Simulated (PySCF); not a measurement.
## How methods differ on the ionisation energy of Cf⁹¹⁺

Cf⁹¹⁺ [He] 2s2 2p3 (4S) → Cf⁹²⁺ [He] 2s2 2p2 (3P), as a difference of total energies. Calculation: PySCF 2.14, in an uncontracted even-tempered set (17 s from 86 bohr⁻², ratio 2.2; 10 p from 110 bohr⁻², ratio 2.2; 5 d from 410 bohr⁻², ratio 2.4; 5 f from 610 bohr⁻², ratio 2.4; 4 g from 910 bohr⁻², ratio 2.4); no relativity, point nucleus. Correlated levels: nothing frozen; virtual orbitals above 40 to 60 times the deepest correlated orbital energy dropped. The calculations carry no spin-orbit coupling.

```
                 method  ionisation energy (eV)
                    UHF                 29808.0
                    LDA                 29795.5
                    PBE                 29798.8
                   PBE0                 29801.4
                 r2SCAN                 29807.5
                 PBEsol                 29796.5
                 M06-2X                 29803.9
    MP2 (all electrons)                 29804.9
SCS-MP2 (all electrons)                 29803.8
```

Q: How much does correlation contribute at MP2 (all electrons)?

A: 29804.9 − (29808.0) = -3.1 eV, measured against UHF.

Spin-orbit coupling is strong in these open shells (close to jj coupling). The scalar numbers leave it out and a first-order estimate fails, so it can dominate the gap to the real levels.

All relativistic terms are absent from these numbers, so their closeness to the reference says little about the methods.

For comparison: 30500 ± 300 eV (theoretical estimate listed by NIST; NIST Atomic Spectra Database, ionization energies).
